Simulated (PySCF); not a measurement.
Bonds: W1-C2, W1-C8, W1-C10, W1-C12, W1-C14, W1-C16, C2-N3, N3-C4, C8-O9, C10-O11, C12-O13, C14-O15, C16-O17. C4 carries H5, H6, H7.

Geometry: PBE0-D3(BJ)/def2-SVP; GIAO shifts from PySCF 2.14.0 with density-fitted response routines, gas phase, scalar relativity only through the core potential, averaged over equivalent atoms.

At PBE0/pcSseg-1 (def2-TZVP on W) (276 basis functions):
```tsv
atoms	δ (ppm)
C8	214.5
C10/C12/C14/C16	213.5
C2	171.2
C4	26.9
N3	178.8
H5/H6/H7	3.33
O9	412.8
O11/O13/O15/O17	410.7
```

Referencing at the same level of theory: TMS for ¹³C (184.41 ppm) and ¹H (31.27 ppm); NH3 for ¹⁵N (265.67 ppm); H2O for ¹⁷O (334.56 ppm).

Question: What do these become at KT2/pcSseg-1 (def2-TZVP on W)?

Answer: 
```json
{"atoms": "C8", "δ at KT2/pcSseg-1 (def2-TZVP on W)": "191.8", "change": "-22.7"}
{"atoms": "C10/C12/C14/C16", "δ at KT2/pcSseg-1 (def2-TZVP on W)": "190.4", "change": "-23.1"}
{"atoms": "C2", "δ at KT2/pcSseg-1 (def2-TZVP on W)": "151.5", "change": "-19.7"}
{"atoms": "C4", "δ at KT2/pcSseg-1 (def2-TZVP on W)": "27.9", "change": "+1.0"}
{"atoms": "N3", "δ at KT2/pcSseg-1 (def2-TZVP on W)": "166.7", "change": "-12.1"}
{"atoms": "H5/H6/H7", "δ at KT2/pcSseg-1 (def2-TZVP on W)": "3.42", "change": "+0.09"}
{"atoms": "O9", "δ at KT2/pcSseg-1 (def2-TZVP on W)": "392.2", "change": "-20.6"}
{"atoms": "O11/O13/O15/O17", "δ at KT2/pcSseg-1 (def2-TZVP on W)": "388.6", "change": "-22.1"}
```

Shifts are taken against calculated references (same method and geometry level): ¹³C (183.22 ppm) and ¹H (31.18 ppm) against TMS; NH3 for ¹⁵N (264.30 ppm); ¹⁷O (330.66 ppm) vs H2O.

The largest change is at C10/C12/C14/C16 (carbon bonded to O, W). Cost: 276 basis functions. The order of the carbon signals is the same at both levels.

W is described by an effective core potential, so it has no shielding of its own here; spin–orbit effects on the atoms bonded to it, which can be large, are absent, and the values of these neighbours are rough. Unscaled 17O shifts of doubly bonded oxygen tend to come out too high, by tens of ppm or more. Experimental scales use liquid or dissolved standards, which lie at an offset from isolated NH3 (liquid NH3: subtract about 20 ppm) and H2O (liquid H2O: subtract about 36 ppm). Unscaled 15N shifts of sp2 nitrogen come out 20 to 40 ppm too high even then.

Wall-clock times with 17 atoms in the input: KT2/pcSseg-1 W:def2-TZVP NMR shielding, 54 s; PBE0/pcSseg-1 W:def2-TZVP NMR shielding, 70 s. They ran on 2 threads of Intel Xeon Platinum 8488C. The times give a sense of scale, and aren't a controlled comparison. The hosts were shared, so the times are rough.
